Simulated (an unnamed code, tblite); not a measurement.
Removing and adding an electron: (H2Al-mu-OMe)2 (C₂H₁₀Al₂O₂). Charge 0, multiplicity 1. Geometry: PBE-D4/def2-SVP. The unnamed code, gas phase; energy differences of separate SCF runs; the oxidised species was run as a doublet alone; the reduced species was run as a doublet alone.

```tsv
atom	x (Å)	y (Å)	z (Å)
Al1	1.406	-0.286	-0.026
H2	2.141	-0.434	-1.442
H3	2.192	-0.446	1.359
O4	-0.239	-1.190	0.129
C5	-0.484	-2.443	0.767
Al6	-1.405	0.286	0.028
H7	-2.137	0.434	1.445
H8	-2.191	0.447	-1.358
O9	0.240	1.190	-0.129
C10	0.482	2.443	-0.768
H11	0.414	-2.767	1.333
H12	-0.732	-3.219	0.012
H13	-1.329	-2.352	1.482
H14	0.631	3.241	-0.010
H15	-0.378	2.717	-1.415
H16	1.388	2.380	-1.406
```

The xTB rows come from tblite. Correlated methods freeze 14 core orbitals. The rows differ in basis, and correlated rows in double-zeta sets carry the largest basis error. In CCSD on the charge 1 doublet the largest single amplitude is 0.42, so its Hartree–Fock determinant may place the open shell otherwise than the density functionals do.

(1) Estimate orbital energies and vertical ionisation energies and electron affinities at: GFN1-xTB; GFN2-xTB; PBE-D4/def2-TZVPD; revPBE-D4/def2-TZVPD; PBE0-D4/def2-TZVP; PBE0-D4/def2-TZVPD; CCSD/def2-SVP; CCSD(T)/def2-SVP.

## Answers

(1) 
| level | −HOMO (eV) | vertical IE (eV) | −LUMO (eV) | vertical EA (eV) | HOMO–LUMO gap (eV) | IE − EA (eV) | remarks |
| --- | --- | --- | --- | --- | --- | --- | --- |
| GFN1-xTB | 11.18 | 13.70 | 4.53 | 2.16 | 6.66 | 11.54 | – |
| GFN2-xTB | 10.52 | 13.06 | 4.55 | 1.69 | 5.97 | 11.37 | – |
| PBE-D4/def2-TZVPD | 6.40 | – | 1.33 | -0.28 | 5.07 | – | HOMO above zero (-1 doublet) |
| revPBE-D4/def2-TZVPD | 6.38 | – | 1.21 | -0.28 | 5.17 | – | HOMO above zero (-1 doublet) |
| PBE0-D4/def2-TZVP | 7.68 | 9.91 | 0.45 | – | 7.23 | – | – |
| PBE0-D4/def2-TZVPD | 7.69 | – | 0.58 | -0.51 | 7.11 | – | HOMO above zero (-1 doublet) |
| CCSD/def2-SVP | – | 10.20 | – | – | – | – | large T1 (0.060) (+1 doublet), spin-contaminated (⟨S²⟩ 0.83) (+1 doublet) |
| CCSD(T)/def2-SVP | – | 10.08 | – | – | – | – | large T1 (0.060) (+1 doublet), spin-contaminated (⟨S²⟩ 0.83) (+1 doublet) |

Run but left out: HF/def2-SVP, MP2/def2-SVP (charge +1 doublet: a determinant that CCSD turns far, T1 0.060); PBE-D4/def2-TZVP, revPBE-D4/def2-TZVP (charge +1 doublet: an occupied level 0.52 eV above an empty one).   A HOMO above zero means that the electron is unbound at that level or that self-interaction error raises the level; the energy of removing that electron tells which. Raw xTB energy differences between charge states are shifted by several eV; the methods need an empirical correction for them. A negative affinity means that the extra electron isn't bound; its size then hangs on the basis.

Wall-clock times with 16 atoms in the input: PBE0-D4/def2-TZVP single point in the unnamed code (2 runs), 1.4 to 3.5 s each on 4 threads; PBE-D4/def2-TZVPD single point in the unnamed code (2 runs), 1.6 to 3.6 s each on 4 threads; revPBE-D4/def2-TZVPD single point in the unnamed code (2 runs), 1.5 to 3.9 s each on 4 threads; PBE0-D4/def2-TZVPD single point in the unnamed code (2 runs), 2.3 to 10 s each on 4 threads; CCSD(T)/def2-SVP single point in the unnamed code (2 runs), 5.5 to 27 s each on 4 threads. They ran on AMD EPYC 9R45. The hosts were shared, so the times are rough. The unnamed code was a development build.
